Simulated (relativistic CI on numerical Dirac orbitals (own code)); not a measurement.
## Line list: Electric-dipole lines, Pa XXI

Method of calculation: Dirac-Coulomb-Breit CI, KLI orbitals optimised for each configuration, QED by a radiative potential, unscaled Slater integrals (own radial code, finite nucleus).

CI space (outside the closed core [Kr] 4d10 4f14): 5s2.5p6.5d3, 5s2.5p6.5d2.5f, 5s2.5p5.5d4, 5s2.5p6.5d2.6s, 5s2.5p6.5d2.5g, 5s.5p6.5d4, 5s2.5p6.5d2.6p, 5s2.5p6.5d.5f.6s, 5s2.5p6.5d.6s.6p, 5s2.5p6.5d2.6d, 5s2.5p6.5d.5f2, 5s2.5p6.5f3, 5s2.5p6.5f2.6s, 5s2.5p6.5f2.5g, 5s2.5p6.5f2.6p, 5s2.5p6.5d.6s2, 5s2.5p6.5f.6s2, 5s2.5p6.5g.6s2, 5s2.5p6.6s2.6p, 5s2.5p6.5d.5g2, 5s2.5p6.5f.5g2, 5s2.5p6.5g2.6s, 5s2.5p6.5g3, 5s2.5p6.5g2.6p, 5p6.5d5, 5p5.5d6, 5s2.5p6.5d.5f.6p, 5s2.5p6.5f.6s.6p, 5s2.5p6.5f.5g.6p, 5s2.5p6.5f.6p2. Double excitations out of closed p, d and f shells are left out; levels of such configurations are missing from the list, as are those of other unlisted configurations, and high levels can miss mixing partners. These lack a partner that the ground configuration has and come out too high: 5s2.5p6.5d2.6d.

```csv
λ vac (nm),Lower,Upper,A (s⁻¹),gf,Branching (%)
8.4637,5s2.5p6.5d3 4F_3/2 [1],5s2.5p6.5d2.5f 2D°_3/2 [200],3.16e+11,1.36e+00,40.4
8.5847,5s2.5p6.5d3 4F_3/2 [1],5s2.5p6.5d2.5f 2D°_5/2 [193],1.13e+11,7.50e-01,51.2
8.6103,5s2.5p6.5d3 4F_3/2 [1],5s2.5p6.5d2.6p 2D°_3/2 [192],9.22e+11,4.10e+00,78.5
8.6368,5s2.5p6.5d3 4F_3/2 [1],5s2.5p6.5d2.5f 2D°_3/2 [189],2.24e+11,1.00e+00,33.7
8.6374,5s2.5p6.5d3 4F_3/2 [1],5s2.5p6.5d2.5f 2F°_5/2 [188],9.98e+11,6.70e+00,71.7
8.6990,5s2.5p6.5d3 4F_3/2 [1],5s2.5p6.5d2.5f 4G°_5/2 [185],1.30e+12,8.85e+00,81.6
8.7894,5s2.5p6.5d3 4F_3/2 [1],5s2.5p6.5d2.6p 4G°_5/2 [180],1.41e+11,9.80e-01,57.2
8.8443,5s2.5p6.5d3 4F_3/2 [1],5s2.5p6.5d2.5f 4D°_5/2 [176],8.66e+10,6.09e-01,14.8
8.9143,5s2.5p6.5d3 4F_3/2 [1],5s2.5p6.5d2.5f 4F°_5/2 [169],9.26e+10,6.62e-01,25.1
8.9324,5s2.5p6.5d3 4F_3/2 [1],5s2.5p6.5d2.5f 4F°_3/2 [168],8.95e+11,4.28e+00,94.5
9.1444,5s2.5p6.5d3 2G_7/2 [4],5s2.5p6.5d2.5f 4F°_9/2 [196],7.17e+10,8.99e-01,9.2
9.3792,5s2.5p6.5d3 4F_5/2 [2],5s2.5p6.5d2.5f 4F°_7/2 [174],2.41e+11,2.54e+00,39.1
9.4124,5s2.5p6.5d3 2G_9/2 [6],5s2.5p6.5d2.5f 2H°_9/2 [182],2.65e+11,3.53e+00,43.5
9.4138,5s2.5p6.5d3 4F_5/2 [2],5s2.5p6.5d2.5f 2F°_5/2 [171],8.66e+10,6.90e-01,21.2
9.4183,5s2.5p6.5d3 4F_5/2 [2],5s2.5p6.5d2.5f 4D°_3/2 [170],2.29e+11,1.22e+00,35.9
9.5106,5s2.5p6.5d3 4P_3/2 [3],5s2.5p6.5d2.5f 2F°_5/2 [171],9.47e+10,7.70e-01,23.2
9.5409,5s2.5p6.5d3 2G_7/2 [4],5s2.5p6.5d2.5f 4F°_7/2 [174],1.70e+11,1.85e+00,27.6
9.5670,5s2.5p6.5d3 2G_9/2 [6],5s2.5p6.5d2.5f 4F°_7/2 [174],1.24e+11,1.36e+00,20.2
9.5737,5s2.5p6.5d3 2G_7/2 [4],5s2.5p6.5d2.5f 2G°_9/2 [173],1.57e+11,2.16e+00,24.0
9.5944,5s2.5p6.5d3 4P_1/2 [5],5s2.5p6.5d2.5f 4D°_3/2 [170],3.22e+11,1.78e+00,50.4
9.5951,5s2.5p6.5d3 4P_3/2 [3],5s2.5p6.5d2.5f 4D°_1/2 [167],4.69e+11,1.30e+00,79.9
9.6000,5s2.5p6.5d3 2G_9/2 [6],5s2.5p6.5d2.5f 2G°_9/2 [173],3.17e+11,4.38e+00,48.3
9.6846,5s2.5p6.5d3 4F_7/2 [8],5s2.5p6.5d2.5f 4F°_9/2 [196],1.44e+11,2.02e+00,18.4
9.7409,5s2.5p6.5d3 4P_3/2 [10],5s2.5p6.5d2.5f 2D°_3/2 [200],2.30e+11,1.31e+00,29.4
9.7618,5s2.5p6.5d3 4F_9/2 [9],5s2.5p6.5d2.5f 4F°_9/2 [196],3.15e+11,4.50e+00,40.3
9.8164,5s2.5p6.5d3 4F_7/2 [8],5s2.5p6.5d2.5f 2G°_7/2 [191],2.52e+11,2.91e+00,44.4
9.9437,5s2.5p6.5d3 2H_11/2 [13],5s2.5p6.5d2.5f 4F°_9/2 [196],1.98e+11,2.94e+00,25.3
9.9573,5s2.5p6.5d3 4F_7/2 [8],5s2.5p6.5d2.5f 2H°_9/2 [182],7.66e+10,1.14e+00,12.6
9.9794,5s2.5p6.5d3 4F_9/2 [9],5s2.5p6.5d2.5f 2H°_11/2 [186],2.27e+11,4.07e+00,37.8
10.011,5s2.5p6.5d3 4F_5/2 [2],5s2.5p5.5d4 2F°_5/2 [131],1.23e+11,1.11e+00,28.8
10.020,5s2.5p6.5d3 2P_1/2 [11],5s2.5p6.5d2.5f 2D°_3/2 [189],2.37e+11,1.42e+00,35.6
10.104,5s2.5p6.5d3 4F_7/2 [8],5s2.5p6.5d2.5f 4D°_5/2 [176],2.67e+11,2.45e+00,45.7
10.167,5s2.5p6.5d3 4F_7/2 [8],5s2.5p6.5d2.5f 2G°_9/2 [173],6.79e+10,1.05e+00,10.4
10.170,5s2.5p6.5d3 2H_11/2 [13],5s2.5p6.5d2.5f 2H°_11/2 [186],3.55e+11,6.60e+00,59.0
10.170,5s2.5p6.5d3 4F_7/2 [8],5s2.5p6.5d2.5f 2G°_7/2 [172],9.03e+10,1.12e+00,17.5
10.186,5s2.5p6.5d3 4F_5/2 [2],5s2.5p5.5d4 2F°_7/2 [123],6.27e+10,7.80e-01,19.1
10.195,5s2.5p6.5d3 2G_7/2 [4],5s2.5p5.5d4 2F°_5/2 [131],1.91e+11,1.78e+00,44.7
10.221,5s2.5p6.5d3 2F_7/2 [15],5s2.5p6.5d2.5f 2G°_7/2 [191],1.31e+11,1.64e+00,23.0
10.231,5s2.5p6.5d3 2H_11/2 [13],5s2.5p6.5d2.5f 2H°_9/2 [182],2.31e+11,3.62e+00,37.8
10.256,5s2.5p6.5d3 4F_9/2 [9],5s2.5p6.5d2.5f 2G°_7/2 [172],2.77e+11,3.49e+00,53.7
10.376,5s2.5p6.5d3 2G_7/2 [4],5s2.5p5.5d4 2F°_7/2 [123],9.07e+10,1.17e+00,27.7
10.407,5s2.5p6.5d3 2G_9/2 [6],5s2.5p5.5d4 2F°_7/2 [123],1.57e+11,2.04e+00,48.0
10.454,5s2.5p6.5d3 2H_11/2 [13],5s2.5p6.5d2.5f 2G°_9/2 [173],9.82e+10,1.61e+00,15.0
10.724,5s2.5p6.5d3 4F_5/2 [2],5s2.5p5.5d4 4D°_3/2 [86],1.03e+11,7.07e-01,59.2
11.033,5s2.5p6.5d3 4F_3/2 [1],5s2.5p5.5d4 4D°_1/2 [41],1.60e+11,5.86e-01,99.0
```

Terms are leading LS components. Brackets give the number of a level in order of energy, since labels repeat. The list gives strong lines, with weight on those to low levels, without lines whose two gauges differ by over a factor of 2.5, among the lowest 200 of 2110 levels, so that lines to higher ones, which can be the strongest, are missing. Levels whose partners in the same complex of configurations lie outside the list can be far off, and so can their lines. Rates are taken at the computed energies, electric ones in the length gauge.

At this charge energies of transitions that change n are usually good to better than 1 %, and those within a shell (Δn = 0) to a few per cent. Terms inside the open d or f shell come out 10 to 20 % too wide with unscaled integrals.

LS names give the leading component of a level, which can be under half, so a name can repeat, a term be missing and a line seem to break the LS rules.

The calculation behind this took 4.8 s on one thread of Arm Neoverse N1. The host was shared with other jobs.
